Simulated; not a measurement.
The numbers below are computed, except where a source is named.
In3+, configuration [Ar] 3d10 4s2 4p5.5 4d10 5s0.5 (fractional occupations, a model configuration). Level of theory: Dirac Kohn-Sham, AM05, spin-unpolarised, spherical densities, point nucleus; open shells fill j = l - 1/2 first (a radial shooting solver on a logarithmic mesh with Libxc functionals).

Unscreened Slater integrals over Kohn-Sham orbitals (cm^-1). Large and small components are both included. Empty in this configuration: 5p1/2.

\begin{tabular}{lr}
integral & value \\ \hline
F0(5s1/2,5s1/2) & 90531 \\
F0(5s1/2,4d5/2) & 109340 \\
G2(5s1/2,4d5/2) & 16811 \\
F0(5s1/2,4d3/2) & 109550 \\
G2(5s1/2,4d3/2) & 16309 \\
F0(5s1/2,4p3/2) & 112540 \\
G1(5s1/2,4p3/2) & 8304.0 \\
F0(5s1/2,5p1/2) & 83829 \\
G1(5s1/2,5p1/2) & 56555 \\
F0(4d5/2,4d5/2) & 174730 \\
F2(4d5/2,4d5/2) & 87654 \\
F4(4d5/2,4d5/2) & 57636 \\
F0(4d5/2,4d3/2) & 175750 \\
F2(4d5/2,4d3/2) & 88150 \\
G2(4d5/2,4d3/2) & 88090 \\
G4(4d5/2,4d3/2) & 57933 \\
F0(4d5/2,4p3/2) & 191260 \\
F2(4d5/2,4p3/2) & 95745 \\
G1(4d5/2,4p3/2) & 121440 \\
G3(4d5/2,4p3/2) & 74594 \\
F0(4d5/2,5p1/2) & 97104 \\
G3(4d5/2,5p1/2) & 10010 \\
F0(4d3/2,4d3/2) & 176790 \\
F2(4d3/2,4d3/2) & 88673 \\
F0(4d3/2,4p3/2) & 192610 \\
F2(4d3/2,4p3/2) & 96675 \\
G1(4d3/2,4p3/2) & 122810 \\
G3(4d3/2,4p3/2) & 75481 \\
F0(4d3/2,5p1/2) & 97252 \\
G1(4d3/2,5p1/2) & 11099 \\
F0(4p3/2,4p3/2) & 213320 \\
F2(4p3/2,4p3/2) & 111720 \\
F0(4p3/2,5p1/2) & 99409 \\
G2(4p3/2,5p1/2) & 6088.3 \\
F0(5p1/2,5p1/2) & 78682 \\
\end{tabular}

The calculation behind this took 0.18 s of wall time on one thread (processor not recorded).
